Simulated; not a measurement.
Calculated with an electronic-structure code (gas phase, PBE0-D4/def2-TZVP geometries, no zero-point term in ΔE). CBS: MP2 limit from def2 TZ/QZ plus the TZ coupled-cluster correction, frozen cores. DFT in def2-TZVPP. B3LYP here is the variant with VWN-RPA as its local correlation; programs differ in this. For Br outer-core shells are correlated without core-valence functions, which leaves a few kJ/mol of doubt a bond. Scalar relativity is left out up to krypton. Each species was taken in one conformer, which may not be the lowest.

Consider the redistribution: `N[Si](O)(Cl)Br` + `C=C[Si](N)(N)Cl` → `N[Si](N)(Cl)Br` + `C=C[Si](N)(O)Cl`.

`N[Si](O)(Cl)Br`:

Z-matrix (Å, degrees):
```
Si
O 1 1.625
Cl 1 2.044 2 112.5
N 1 1.693 2 111.3 3 118.4
Br 1 2.207 2 103.6 3 -116.8
H 2 0.961 1 115.9 3 -66.5
H 4 1.007 1 119.3 2 -156.1
H 4 1.008 1 119.5 2 60.4
```

`C=C[Si](N)(N)Cl`:

Z-matrix (Å, degrees):
```
Si
C 1 1.855
N 1 1.703 2 118.2
N 1 1.700 2 106.7 3 -119.5
Cl 1 2.078 2 106.4 3 116.0
C 2 1.330 1 125.9 3 -117.6
H 2 1.091 1 116.3 3 61.7
H 3 1.006 1 120.8 2 81.9
H 3 1.007 1 120.4 2 -68.0
H 4 1.007 1 120.0 2 -38.2
H 4 1.008 1 119.9 2 176.1
H 6 1.087 2 122.1 1 179.2
H 6 1.086 2 121.4 1 -0.7
```

`N[Si](N)(Cl)Br`:

```xyz
9

N    -0.049   -1.469    0.159
Si    0.410    0.135   -0.109
N    -0.915    1.141    0.183
Cl    2.061    0.411    1.085
Br    1.061    0.655   -2.175
H    -0.848   -1.847   -0.324
H     0.647   -2.170    0.354
H    -1.402    1.088    1.063
H    -0.966    2.055   -0.235
```

`C=C[Si](N)(O)Cl`:

Cartesian coordinates in Å:
```
C 1.293 -1.442 0.082
C 0.699 -0.670 -0.825
Si -0.520 0.647 -0.382
N -0.338 1.034 1.267
O -2.083 0.248 -0.665
Cl -0.206 2.227 -1.667
H 2.002 -2.218 -0.194
H 1.090 -1.330 1.144
H 0.934 -0.826 -1.876
H -1.047 1.601 1.707
H 0.576 1.267 1.624
H -2.400 -0.538 -0.217
```

(1) Is it downhill or uphill in electronic energy at CCSD(T)/CBS, and by how much? (Best estimate.)

(2) What do these levels give: PBE-D4, r2SCAN-D4, PBE0-D4, PBE, r2SCAN, B3LYP, HF/def2-TZVPP, CCSD(T)/def2-TZVPP, MP2/def2-QZVPP, SCS-MP2/def2-QZVPP, MP2/CBS(def2), CCSD/CBS(def2)? (Best estimate.)

Largest T1 diagnostic among the species: 0.011.

## Answers

(1) The program gave: Downhill: ΔE = -1.0 kcal/mol.

(2) Computed: PBE-D4 -1.2, r2SCAN-D4 -1.2, PBE0-D4 -1.2, PBE -1.2, r2SCAN -1.2, B3LYP -1.3, HF/def2-TZVPP -1.5, CCSD(T)/def2-TZVPP -1.2, MP2/def2-QZVPP -1.0, SCS-MP2/def2-QZVPP -1.1, MP2/CBS(def2) -0.9, CCSD/CBS(def2) -1.0 kcal/mol.

Wall times of runs on species here (8 to 13 atoms): PBE-D4/def2-TZVPP single point (4 runs), 3 to 4.5 s each on 2 to 4 threads, plus one NVIDIA H100 GPU for 2 of the runs; MP2/def2-QZVPP single point (4 runs), 3.8 to 26 s each on 2 to 4 threads, plus one NVIDIA H100 GPU for 3 of the runs; CCSD(T)/def2-TZVPP single point (4 runs), 3.1 s to 4 min each on 2 to 4 threads, plus one NVIDIA H100 GPU for 3 of the runs; PBE0-D4/def2-TZVP vibrational analysis (2 runs), 64 s to 3 min each on 2 to 4 threads, plus one NVIDIA H100 GPU for one of the runs. They ran on AMD EPYC 7R13 or Arm Neoverse V1. The hosts and some GPUs were shared with other jobs. The program was a development build.
